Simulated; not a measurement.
A geometry optimisation was started from the structure below. H9NSi3 (intended: SMILES N[SiH2][SiH2][SiH3]), positions of N1 and Si3 exchanged.

```xyz
13

N     -0.3490    -0.7187     0.6384
Si     1.0770     0.5737    -0.4918
Si     2.7183     0.3924     0.1956
Si    -2.3923    -0.4768    -0.2265
H      3.3386     1.0459    -0.3323
H      2.6741     0.7461     1.1773
H      0.6506     1.9770    -0.3869
H      1.0874     0.1670    -1.9047
H      0.0692    -2.1239     0.5286
H     -0.3616    -0.3146     2.0520
H     -3.3404    -1.3242     0.5117
H     -2.8011     0.9315    -0.1198
H     -2.3709    -0.8754    -1.6416
```
Charge 0, spin multiplicity 1.

Q: What does the optimisation end at, by PBE0/def2-TZVP, restricted?

A: After 33 energy evaluations the energy has fallen by 375.8 kcal/mol and it rearranges. Against the start: Newly counted as bonds: N1–Si2 (2.23 → 1.97 Å), N1–Si4 (2.23 → 1.80 Å), N1–H9 (1.47 → 1.03 Å), N1–H10 (1.47 → 1.02 Å). The end point (C1): minimum.

Final geometry:
```xyz
13

N     -0.5782    -0.3072     0.6640
Si     0.7346     0.9192    -0.1514
Si     2.6650    -0.2734     0.2778
Si    -1.9670    -0.7268    -0.4066
H      3.3429     0.1062    -1.0206
H      3.2862     0.7579     1.1965
H      0.1659     2.1428     0.5027
H      0.1090     0.9052    -1.5146
H      0.0264    -1.1122     0.8718
H     -0.8785     0.0764     1.5578
H     -2.8712    -1.6324     0.3435
H     -2.6446     0.5435    -0.7348
H     -1.3907    -1.3995    -1.5862
```

Another start of this set ends 36.2 kcal/mol lower at this level (the intended structure, SMILES N[SiH2][SiH2][SiH3]; C1). Bonds are judged by distance (1.2 times the sum of covalent radii, 1.32 for bridging hydrogen, 1.5 where pieces are held stiffly; atoms across a flat four-ring of two O, N, S or halogen bridges, and doubly bridged s-block atoms, are not joined).
